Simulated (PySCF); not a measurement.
The multiplicity was assumed; other spin states weren't computed. The geometry has S4 symmetry (within 0.05 Å) and had no frequency check at the DFT level, so a distortion to lower symmetry isn't ruled out.

## C4CuF12 (charge -1) (charge -1, multiplicity 1)

Level of theory: PBE-D3(BJ)/def2-SVPD // PBE-D3(BJ)/def2-SVP run with PySCF 2.14.0.

* **HOMO**: -3.00 eV
* **charge on the central atom (meta-Löwdin)**: 0.84 e
* **total energy**: -2988.4909 Ha
* **cost**: very roughly 40 core-minutes

Bond lengths (Å): Cu1–C2 2.011, Cu1–C6 2.011, Cu1–C10 2.011, Cu1–C14 2.011, C2–F3 1.374, C2–F4 1.365, C2–F5 1.371, C6–F7 1.374, C6–F8 1.371, C6–F9 1.365, C10–F11 1.365, C10–F12 1.371, C10–F13 1.374, C14–F15 1.374, C14–F16 1.371, C14–F17 1.365. Bond angles (°): C2–Cu1–C6 90.5, C2–Cu1–C10 169.0, C2–Cu1–C14 90.5, C6–Cu1–C10 90.5, C6–Cu1–C14 169.0, C10–Cu1–C14 90.5, Cu1–C2–F3 111.8, Cu1–C2–F4 113.9, Cu1–C2–F5 114.7, F3–C2–F4 106.1, F3–C2–F5 103.8, F4–C2–F5 105.7, Cu1–C6–F7 111.8, Cu1–C6–F8 114.7, Cu1–C6–F9 113.9, F7–C6–F8 103.8, F7–C6–F9 106.1, F8–C6–F9 105.7, Cu1–C10–F11 113.9, Cu1–C10–F12 114.7, Cu1–C10–F13 111.8, F11–C10–F12 105.7, F11–C10–F13 106.1, F12–C10–F13 103.8, Cu1–C14–F15 111.8, Cu1–C14–F16 114.7, Cu1–C14–F17 113.9, F15–C14–F16 103.8, F15–C14–F17 106.1, F16–C14–F17 105.7.
Charge -1, spin multiplicity 1.
